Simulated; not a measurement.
Neutral terbium, 65 electrons, occupied as [Kr] 4d10 4f9 5s1 5p6 6s2 5f1 (not the ground configuration).

All-electron calculation, scalar-relativistic Kohn-Sham, LDA (Slater exchange, Perdew-Wang correlation), spin-unpolarised, spherical densities, point nucleus. Program: a radial shooting solver on a logarithmic mesh with Libxc functionals.

Energy parts (Ry):
part                       energy
total                 -23398.5756
kinetic                25179.6480
electron-nucleus      -57152.6004
Hartree                 9069.7959
exchange-correlation    -495.4192

Orbitals (lengths in bohr, moments of r in powers of bohr; r(90%) holds 90 % of the orbital's charge):
| orbital | occ. | eigenvalue (Ry) | r(90%) |
|---|---|---|---|
| 1s | 2 | -3809.075 | 0.0389 |
| 2s | 2 | -632.1623 | 0.142 |
| 2p | 6 | -562.0541 | 0.132 |
| 3s | 2 | -140.7569 | 0.351 |
| 3p | 6 | -119.1373 | 0.356 |
| 3d | 10 | -90.91363 | 0.337 |
| 4s | 2 | -28.46171 | 0.779 |
| 4p | 6 | -21.34341 | 0.836 |
| 4d | 10 | -11.57216 | 0.940 |
| 4f | 9 | -1.00481 | 1.50 |
| 5s | 1 | -4.24597 | 1.89 |
| 5p | 6 | -2.53282 | 2.24 |
| 5f | 1 | -0.03135 | 23.6 |
| 6s | 2 | -0.63998 | 5.04 |

The highest occupied level is 5f at -0.427 eV. The density falls to 0.001 e/bohr^3 at r = 4.82 bohr. Summed over all electrons, <r^2> = 365.9 bohr^2, which gives a Langevin (diamagnetic) susceptibility term of -290 x 10^-6 cm^3/mol.

Cost: the run behind this took 0.14 s on one thread (processor not recorded).
